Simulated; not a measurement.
Reaction (formal exchange of groups at a Ga–S bond): `[OH][Ga]([SH])[SiH2]F` + `C1CO1` → `[OH][GaH][SiH2]F` + `SC1CO1`

Isolated molecules relaxed with PBE0-D4/def2-TZVP; ΔE leaves out vibrations. CCSD(T)/CBS adds triple-zeta CCSD(T) − MP2 to the extrapolated MP2 energy (def2 sets, frozen cores). Functionals use def2-TZVPP. B3LYP here is the variant with VWN-RPA as its local correlation; programs differ in this. HSE06 is defined as in plane-wave codes. For Ga outer-core shells are correlated without core-valence functions, which leaves a few kJ/mol of doubt a bond. Scalar relativity is left out up to krypton. One conformer a species, not always the lowest.

```tsv
level	ΔE (kJ/mol)
HSE06-D4	138.8
PBE-QIDH	142.9
B3LYP	138.5
CCSD/def2-TZVPP	143.0
```

What does CCSD(T)/CBS give? (Best estimate.)

The calculation gave: +141.0 kJ/mol. The listed levels differ from it by -2.2, 1.9, -2.5, 2.0 kJ/mol.

Largest T1 diagnostic among the species: 0.015.

From r2SCAN to r2SCAN0 (25 % exact exchange), in def2-TZVPP and without D4, ΔE moves by +4.4 kJ/mol. In def2-TZVPP, CCSD(T) changes the Hartree–Fock value by −10.5 kJ/mol (the triples alone add −1.9 kJ/mol) and MP2 changes it by −7.7 kJ/mol. Leaving LDA and LC-ωPBE aside and taking each functional with its dispersion term where it has one, the values, not all of them listed here, spread over 18.1 kJ/mol, from revPBE-D4 to BHLYP-D4. LDA lies −7.4 kJ/mol from PBE without D4.

CCSD(T)/CBS has its own doubt, a few kJ/mol and more with outer-core shells, so smaller differences from it don't rank the levels.

Wall-clock times of runs on species here (7 to 9 atoms): revPBE-D4/def2-TZVPP single point (4 runs), 0.8 to 2 s each; LC-wPBE/def2-TZVPP single point (3 runs), 2.1 to 2.7 s each; PBE0-D4/def2-TZVP relaxation (4 runs), 6.5 s to 3 min each; PBE0-D4/def2-TZVP vibrational analysis (4 runs), 15 s to 2.2 min each. They ran on 2 to 4 threads of various Arm Neoverse and Intel Xeon processors (where recorded). Some hosts were shared, and the program was a development build.
